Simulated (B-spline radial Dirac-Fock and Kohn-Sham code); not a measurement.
Level of theory: Dirac-Fock energy differences between relaxed states, corrected for Breit and QED terms; a B-spline atomic structure program. Free neutral atoms.

Q: Order these X-ray lines by photon energy, lowest first.
A. Te Kα1
B. Tl Lγ4
C. No Lγ1
D. U Lβ3
E. Tl Lγ2
F. U Lβ6

A: E (14625.0 eV), B (15276.3 eV), F (15717.8 eV), D (17454.1 eV), C (27107.5 eV), A (27470.2 eV).

Values without a named source are computed, but for edge energies of neutral atoms, which are taken from tables.
